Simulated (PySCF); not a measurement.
Members of one series of related molecules.

All values: CAM-B3LYP/def2-SVPD (PySCF) at GFN2-xTB geometries, gas phase, one conformer each. Core orbitals are frozen in the response; Δα² is half the sum of the squared differences of the principal polarisabilities.

Question: Rank by polarisability anisotropy Δα, highest first.
A. `[CH3:1][CH2:2][CH2:3][P@@:4]([CH3:5])(=[O:6])[OH:7]` with C1–C2–C3–P4 -60°, C2–C3–P4–C5 -51°, C3–P4–O7–H -128°
B. `[CH2:1]=[CH:2][CH2:3][P@@:4]([CH3:5])(=[O:6])[OH:7]` with C1–C2–C3–P4 115°, C2–C3–P4–C5 -67°, C3–P4–O7–H -123°
C. `[CH2:1]=[C:2]([CH3:3])[P@@:4]([CH3:5])(=[O:6])[OH:7]` with C1–C2–P4–C5 -129°, C2–P4–O7–H -115°

Answer: B (3.42 Å³), C (2.97 Å³), A (1.45 Å³).

Question: Rank by HOMO–LUMO gap, lowest first.
A. `C[P@@](=O)(O)C(F)=C(F)F`
B. `CCC[P@@](C)(=O)O`
C. `C=CC[P@@](C)(=O)O`

Answer: C (9.74 eV), A (9.89 eV), B (10.24 eV).

All values together:

```json
{"SMILES": "C=C(C)[P@@](C)(=O)O", "change": "parent", "formula": "C4H9O2P", "μ (D)": "3.13", "HOMO (eV)": "-9.34", "LUMO (eV)": "0.61", "α (Å³)": "11.42", "Δα (Å³)": "2.97", "electrons": "64", "α per electron (Å³)": "0.178"}
{"SMILES": "C[P@@](=O)(O)C(F)=C(F)F", "change": "isopropenyl replaced by CF=CF2", "formula": "C3H4F3O2P", "μ (D)": "2.67", "HOMO (eV)": "-9.38", "LUMO (eV)": "0.51", "α (Å³)": "9.95", "Δα (Å³)": "3.54", "electrons": "80", "α per electron (Å³)": "0.124"}
{"SMILES": "C=CC[P@@](C)(=O)O", "change": "isopropenyl replaced by allyl", "formula": "C4H9O2P", "μ (D)": "2.81", "HOMO (eV)": "-8.88", "LUMO (eV)": "0.86", "α (Å³)": "11.49", "Δα (Å³)": "3.42", "electrons": "64", "α per electron (Å³)": "0.179"}
{"SMILES": "CCC[P@@](C)(=O)O", "change": "isopropenyl replaced by nPr", "formula": "C4H11O2P", "μ (D)": "2.95", "HOMO (eV)": "-9.20", "LUMO (eV)": "1.04", "α (Å³)": "11.45", "Δα (Å³)": "1.45", "electrons": "66", "α per electron (Å³)": "0.174"}
```

Conformers: `[CH2:1]=[C:2]([CH3:3])[P@@:4]([CH3:5])(=[O:6])[OH:7]` with C1–C2–P4–C5 -129°, C2–P4–O7–H -115°; `[CH3:1][P@@:2](=[O:3])([OH:4])[C:5]([F:6])=[C:7]([F:8])[F:9]` with C1–P2–O4–H -144°, C1–P2–C5–F6 18°; `[CH2:1]=[CH:2][CH2:3][P@@:4]([CH3:5])(=[O:6])[OH:7]` with C1–C2–C3–P4 115°, C2–C3–P4–C5 -67°, C3–P4–O7–H -123°; `[CH3:1][CH2:2][CH2:3][P@@:4]([CH3:5])(=[O:6])[OH:7]` with C1–C2–C3–P4 -60°, C2–C3–P4–C5 -51°, C3–P4–O7–H -128°.

Give the shifts from the parent, `C=C(C)[P@@](C)(=O)O`.

| SMILES | change in μ (D) | change in HOMO (eV) | change in LUMO (eV) | change in mean α (Å³) |
| --- | --- | --- | --- | --- |
| C[P@@](=O)(O)C(F)=C(F)F | -0.46 | -0.04 | -0.10 | -1.47 |
| C=CC[P@@](C)(=O)O | -0.32 | +0.46 | +0.25 | +0.07 |
| CCC[P@@](C)(=O)O | -0.18 | +0.14 | +0.43 | +0.03 |

Cost: 4 timed runs behind this (TDDFT CAM-B3LYP/def2-SVPD; inputs of 13 to 18 atoms) took 94 s to 2.3 min of wall time each, on one thread of Arm Neoverse V1 (where recorded). Some hosts were shared, so the times are rough.
